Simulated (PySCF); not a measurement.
Isomers of C7H9FO.

All values: CAM-B3LYP/def2-SVPD (PySCF) at PBE0-D3(BJ)/def2-SVP geometries, gas phase, one conformer each. Core orbitals are frozen in the response; Δα² is half the sum of the squared differences of the principal polarisabilities.

**Question.** Rank by polarisability anisotropy Δα, highest first.
A. `[CH2:1]=[CH:2][C@H:3]1[CH2:4][CH2:5][C:6]([F:7])=[CH:8][O:9]1` with C1–C2–C3–C4 105°, C2–C3–C4–C5 63°, C3–C4–C5–C6 43°, C4–C5–C6–F7 165°, C6–C8–O9–C3 -13°
B. `[CH3:1][C@H:2]1[CH2:3][CH:4]=[C:5]([F:6])[C:7](=[O:8])[CH2:9]1` with C1–C2–C3–C4 174°, C2–C3–C4–C5 -21°, C4–C5–C7–O8 179°, C5–C7–C9–C2 33°
C. `O=C1C[C@@H]2C[C@H](F)[C@H]1C2`
D. `[O:1]=[CH:2][C@@:3]12[CH2:4][CH2:5][C@@H:6]1[CH2:7][C@@H:8]2[F:9]` with O1–C2–C3–C4 158°
E. `[CH2:1]=[C:2]1[C:3](=[CH2:4])[C@H:5]([F:6])[C@@H:7]1[O:8][CH3:9]` with C5–C7–O8–C9 79°
F. `[CH:1]#[C:2][C@@H:3]1[CH2:4][CH2:5][C@:6]1([F:7])[O:8][CH3:9]` with C5–C6–O8–C9 -174°, C2–C3–C4–C5 -101°, C3–C4–C5–C6 -16°, C4–C5–C6–F7 -93°, C2–C3–C6–C5 100°

**Answer.** E (5.79 Å³), B (5.29 Å³), A (4.10 Å³), F (3.58 Å³), D (2.25 Å³), C (1.57 Å³).

**Question.** Rank by HOMO energy, lowest first.
A. `[O:1]=[CH:2][C@@:3]12[CH2:4][CH2:5][C@@H:6]1[CH2:7][C@@H:8]2[F:9]` with O1–C2–C3–C4 158°
B. `[C@H]1([C@H]2C[C@H](CC2=O)C1)F`
C. `O=C1C[C@@H]2CC[C@H]1[C@H]2F`
D. `[CH2:1]=[C:2]1[C:3](=[CH2:4])[C@@H:5]([O:6][CH3:7])[C@@H:8]1[F:9]` with C3–C5–O6–C7 -178°, C1–C2–C3–C4 32°, C2–C3–C5–O6 -138°, C3–C5–C8–F9 137°, C1–C2–C8–C5 157°
E. `[CH2:1]=[CH:2][C@H:3]1[CH2:4][CH2:5][C:6]([F:7])=[CH:8][O:9]1` with C1–C2–C3–C4 105°, C2–C3–C4–C5 63°, C3–C4–C5–C6 43°, C4–C5–C6–F7 165°, C6–C8–O9–C3 -13°
F. `[O:1]=[CH:2][C@@:3]12[CH2:4][CH2:5][C@@H:6]1[CH2:7][C@H:8]2[F:9]` with O1–C2–C3–C4 -7°

**Answer.** A (-8.99 eV), F (-8.86 eV), C (-8.74 eV), B (-8.57 eV), D (-8.24 eV), E (-7.65 eV).

**Question.** Rank by dipole moment, lowest first.
A. `[CH2:1]=[C:2]1[C:3](=[CH2:4])[C@@H:5]([O:6][CH3:7])[C@@H:8]1[F:9]` with C3–C5–O6–C7 -178°, C1–C2–C3–C4 32°, C2–C3–C5–O6 -138°, C3–C5–C8–F9 137°, C1–C2–C8–C5 157°
B. `O=C1C[C@@H]2C[C@H](F)[C@H]1C2`
C. `[O:1]=[CH:2][C@@:3]12[CH2:4][CH2:5][C@@H:6]1[CH2:7][C@@H:8]2[F:9]` with O1–C2–C3–C4 158°
D. `C1C[C@@H]2[C@H](F)[C@H]1C(=O)C2`
E. `[CH:1]#[C:2][C@@H:3]1[CH2:4][CH2:5][C@@:6]1([F:7])[O:8][CH3:9]` with C5–C6–O8–C9 171°, C2–C3–C4–C5 -140°, C3–C4–C5–C6 18°, C4–C5–C6–F7 93°, C2–C3–C6–C5 140°
F. `[CH3:1][C@H:2]1[CH2:3][CH:4]=[C:5]([F:6])[C:7](=[O:8])[CH2:9]1` with C1–C2–C3–C4 174°, C2–C3–C4–C5 -21°, C4–C5–C7–O8 179°, C5–C7–C9–C2 33°

**Answer.** A (0.62 D), E (1.39 D), D (2.28 D), C (3.40 D), B (4.75 D), F (5.02 D).

All values together:

```
                        SMILES  μ (D)  HOMO (eV)  LUMO (eV)  α (Å³)  Δα (Å³)  ΔSCF removal energy (eV)
           C=C[C@H]1CCC(F)=CO1   2.29      -7.65       0.95   12.53     4.10                      8.41
        C#C[C@@H]1CC[C@]1(F)OC   1.06      -8.95       1.33   12.34     3.58                      9.70
       C#C[C@@H]1CC[C@@]1(F)OC   1.39      -8.90       1.25   12.44     4.18                      9.67
 O=C1C[C@@H]2C[C@H](F)[C@H]1C2   4.75      -8.57       0.54   11.43     1.57                      9.36
             CC#C[C@]1(F)CCOC1   2.88      -8.85       1.06   12.71     6.64                      9.63
         C[C@H]1CC=C(F)C(=O)C1   5.02      -8.99      -0.62   12.48     5.29                         –
  O=C[C@@]12CC[C@@H]1C[C@@H]2F   3.40      -8.99      -0.03   11.72     2.25                      9.79
   C=C1C(=C)[C@@H](OC)[C@@H]1F   0.62      -8.24      -0.41   13.55     6.16                      8.94
   O=C1C[C@@H]2CC[C@H]1[C@H]2F   2.28      -8.74       0.35   11.44     1.70                         –
   O=C[C@@]12CC[C@@H]1C[C@H]2F   3.47      -8.86       0.12   11.72     2.41                      9.67
O=C1C[C@@H]2C[C@@H](F)[C@H]1C2   3.08      -8.75       0.33   11.44     1.61                      9.54
    C=C1C(=C)[C@H](F)[C@@H]1OC   1.94      -8.29      -0.62   13.54     5.79                      9.00
```

Conformers: `[CH2:1]=[CH:2][C@H:3]1[CH2:4][CH2:5][C:6]([F:7])=[CH:8][O:9]1` with C1–C2–C3–C4 105°, C2–C3–C4–C5 63°, C3–C4–C5–C6 43°, C4–C5–C6–F7 165°, C6–C8–O9–C3 -13°; `[CH:1]#[C:2][C@@H:3]1[CH2:4][CH2:5][C@:6]1([F:7])[O:8][CH3:9]` with C5–C6–O8–C9 -174°, C2–C3–C4–C5 -101°, C3–C4–C5–C6 -16°, C4–C5–C6–F7 -93°, C2–C3–C6–C5 100°; `[CH:1]#[C:2][C@@H:3]1[CH2:4][CH2:5][C@@:6]1([F:7])[O:8][CH3:9]` with C5–C6–O8–C9 171°, C2–C3–C4–C5 -140°, C3–C4–C5–C6 18°, C4–C5–C6–F7 93°, C2–C3–C6–C5 140°; `[CH3:1][C:2]#[C:3][C@:4]1([F:5])[CH2:6][CH2:7][O:8][CH2:9]1` with C3–C4–C6–C7 -162°, C4–C6–C7–O8 38°, C6–C7–O8–C9 -24°, C7–O8–C9–C4 -1°; `[CH3:1][C@H:2]1[CH2:3][CH:4]=[C:5]([F:6])[C:7](=[O:8])[CH2:9]1` with C1–C2–C3–C4 174°, C2–C3–C4–C5 -21°, C4–C5–C7–O8 179°, C5–C7–C9–C2 33°; `[O:1]=[CH:2][C@@:3]12[CH2:4][CH2:5][C@@H:6]1[CH2:7][C@@H:8]2[F:9]` with O1–C2–C3–C4 158°; `[CH2:1]=[C:2]1[C:3](=[CH2:4])[C@@H:5]([O:6][CH3:7])[C@@H:8]1[F:9]` with C3–C5–O6–C7 -178°, C1–C2–C3–C4 32°, C2–C3–C5–O6 -138°, C3–C5–C8–F9 137°, C1–C2–C8–C5 157°; `[O:1]=[CH:2][C@@:3]12[CH2:4][CH2:5][C@@H:6]1[CH2:7][C@H:8]2[F:9]` with O1–C2–C3–C4 -7°; `[CH2:1]=[C:2]1[C:3](=[CH2:4])[C@H:5]([F:6])[C@@H:7]1[O:8][CH3:9]` with C5–C7–O8–C9 79°.

A dash marks a removal energy that wasn't run or isn't settled.

**Question.** By how much does the ΔSCF value exceed −ε(HOMO) over the species that have both?

**Answer.** By 0.70 to 0.81 eV, 0.77 eV on average, over 10 species.

Cost: 12 timed runs behind this (TDDFT CAM-B3LYP/def2-SVPD; inputs of 18 atoms) took 1.7 to 12 min of wall time each (median 4.6 min), on one thread (processor not recorded).
